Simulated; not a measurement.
The numbers below are computed, except where a source is named.
Ionisation ladder of protactinium, from Pa to Pa21+. Each ion is in the ground configuration listed by NIST, and IE = E(next ion) - E(this ion). Level of theory: non-relativistic Kohn-Sham, TPSS, spin-polarised, spherical densities, point nucleus; open shells are filled with parallel spins first (spin-orbit coupling, left out, can overturn this in heavy ions); meta-GGA in the generalised Kohn-Sham scheme; relativity is left out, which matters for an element this heavy (a radial shooting solver on a logarithmic mesh with Libxc functionals).

| species | configuration | E (hartree) | IE, Delta-SCF (eV) | -e(HOMO) (eV) | HOMO | IE, NIST (eV) | kind | error (eV) |
|---|---|---|---|---|---|---|---|---|
| Pa | [Rn] 5f2 6d1 7s2 | -25010.6581 | 7.243 | 3.168 | 7s down | 5.9 | semi-emp. | +1.353 |
| Pa+ | [Rn] 5f2 7s2 | -25010.3919 | 7.956 | 8.586 | 7s down | 11.9 | semi-emp. | -3.944 |
| Pa2+ | [Rn] 5f2 6d1 | -25010.0995 | 19.101 | 15.124 | 6d up | 18.6 | semi-emp. | +0.501 |
| Pa3+ | [Rn] 5f2 | -25009.3976 | 37.500 | 30.370 | 5f up | 30.9 | semi-emp. | +6.600 |
| Pa4+ | [Rn] 5f1 | -25008.0195 | 52.518 | 44.828 | 5f up | 44.3 | theory | +8.218 |
| Pa5+ | [Rn] | -25006.0894 | 74.498 | 68.589 | 6p | 72 | theory | +2.498 |
| Pa6+ | [Hg] 6p5 | -25003.3517 | 86.440 | 80.443 | 6p down | 85 | theory | +1.340 |
| Pa7+ | [Hg] 6p4 | -25000.1751 | 98.423 | 92.445 | 6p down | 99 | theory | -0.477 |
| Pa8+ | [Hg] 6p3 | -24996.5581 | 114.71 | 108.27 | 6p up | 111 | theory | +3.7 |
| Pa9+ | [Hg] 6p2 | -24992.3424 | 127.67 | 121.18 | 6p up | 137 | theory | -9.3 |
| Pa10+ | [Hg] 6p1 | -24987.6505 | 140.58 | 134.16 | 6p up | 153 | theory | -12.4 |
| Pa11+ | [Hg] | -24982.4842 | 171.50 | 164.57 | 6s | 187 | theory | -15.5 |
| Pa12+ | [Xe] 4f14 5d10 6s1 | -24976.1816 | 187.28 | 180.21 | 6s up | 203 | theory | -15.7 |
| Pa13+ | [Xe] 4f14 5d10 | -24969.2991 | 298.62 | 286.31 | 5d | 292 | theory | +6.6 |
| Pa14+ | [Xe] 4f14 5d9 | -24958.3250 | 323.50 | 311.00 | 5d down | 316 | theory | +7.5 |
| Pa15+ | [Xe] 4f14 5d8 | -24946.4364 | 348.73 | 336.06 | 5d down | 342 | theory | +6.7 |
| Pa16+ | [Xe] 4f14 5d7 | -24933.6208 | 374.27 | 361.45 | 5d down | 369 | theory | +5.3 |
| Pa17+ | [Xe] 4f14 5d6 | -24919.8665 | 400.08 | 387.13 | 5d down | 395 | theory | +5.1 |
| Pa18+ | [Xe] 4f14 5d5 | -24905.1638 | 433.89 | 420.41 | 5d up | 423 | theory | +10.9 |
| Pa19+ | [Xe] 4f14 5d4 | -24889.2185 | 461.08 | 447.43 | 5d up | 460 | theory | +1.1 |
| Pa20+ | [Xe] 4f14 5d3 | -24872.2742 | 488.55 | 474.77 | 5d up | 488 | theory | +0.6 |
| Pa21+ | [Xe] 4f14 5d2 | -24854.3203 | 516.28 | 502.38 | 5d up | 518 | theory | -1.7 |

Reference values: NIST Atomic Spectra Database (exp. = measured, semi-emp. = semi-empirical, theory = theoretical value adopted there). Errors are taken from the NIST values before rounding. The ionisation energy per charge of the ion left behind rises most, in proportion, at Pa2+ ([Rn] 5f2 6d1), from 3.978 to 6.367 eV. Against the entries that are not theoretical the mean signed error is +3.5 % and the largest -33.1 %. Relativity is left out here, which matters for elements this heavy. Open shells are spherical and high-spin; term and fine-structure splittings are not resolved.

Time and hardware: 23 timed runs behind this took 0.27 to 0.36 s of wall time each (median 0.29 s), on one thread (processor not recorded).
